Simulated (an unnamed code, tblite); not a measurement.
Cost and result up the ladder for Ru(C5H4Me)(CO)2(SCN) (C₉H₇NO₂RuS) (21 atoms). Charge 0, multiplicity 1. Geometry: r2SCAN-D4/def2-SVP.

| atom | x (Å) | y (Å) | z (Å) |
| --- | --- | --- | --- |
| Ru1 | -1.018 | -0.355 | -0.141 |
| C2 | 1.037 | 0.433 | 0.650 |
| C3 | 2.372 | -0.209 | 0.499 |
| C4 | 0.444 | 1.370 | -0.259 |
| C5 | -0.808 | 1.808 | 0.299 |
| C6 | -1.009 | 1.110 | 1.528 |
| C7 | 0.128 | 0.249 | 1.738 |
| H8 | 2.384 | -1.219 | 0.931 |
| H9 | 3.124 | 0.400 | 1.029 |
| H10 | 2.667 | -0.271 | -0.558 |
| H11 | 0.894 | 1.709 | -1.193 |
| H12 | -1.480 | 2.550 | -0.134 |
| H13 | -1.859 | 1.228 | 2.201 |
| H14 | 0.292 | -0.402 | 2.597 |
| C15 | -1.983 | -0.145 | -1.718 |
| O16 | -2.578 | 0.031 | -2.688 |
| C17 | -2.329 | -1.474 | 0.568 |
| O18 | -3.147 | -2.127 | 1.052 |
| S19 | 0.118 | -2.271 | -1.095 |
| C20 | 1.037 | -1.482 | -2.257 |
| N21 | 1.712 | -0.935 | -3.048 |

The unnamed code on 4 threads of Arm Neoverse V1 on a shared host; xTB runs through tblite. Times are rough, summed over both states, and most runs start from the orbitals of an earlier one. PBE0-D4/def2-SVP serves as the yardstick here, not as an exact answer. Differences are given only for rows in sets of like size (and for xTB, whose basis is part of the method), since another set adds its own error. The other state is a triplet at its own geometry.

In the def2 sets Ru takes a core potential, while STO-3G treats all electrons; there is no spin–orbit coupling. The xTB rows come from tblite. Correlated methods freeze 17 core orbitals; core or outer-core shells of Ru are correlated, in sets that lack core-valence functions.

Second-order perturbation terms are unreliable where d shells bring near-degenerate states, and here MP2/def2-SVP lies more than 0.4 eV from the median of the functionals without such a term.

Correlated methods converge slowly with the basis, most of all in double-zeta sets.

xTB has no spin-polarisation term.

| level | functions | wall time | triplet − singlet (eV) | difference from PBE0-D4/def2-SVP (eV) | remarks |
| --- | --- | --- | --- | --- | --- |
| GFN2-xTB | 73 | – | 1.67 | -0.56 | – |
| GFN1-xTB | 80 | – | 1.81 | -0.42 | – |
| HF/STO-3G | 103 | 14 s | 1.58 | – | spin-contaminated (⟨S²⟩ 2.21) (triplet) |
| PBE-D4/def2-SVP | 252 | 23 s | 2.08 | -0.15 | – |
| PBE0-D4/def2-SVP | 252 | 40 s | 2.23 | 0.00 | – |
| MP2/def2-SVP | 252 | 51 s | 3.18 | 0.94 | test for broken spin undecided (singlet) |
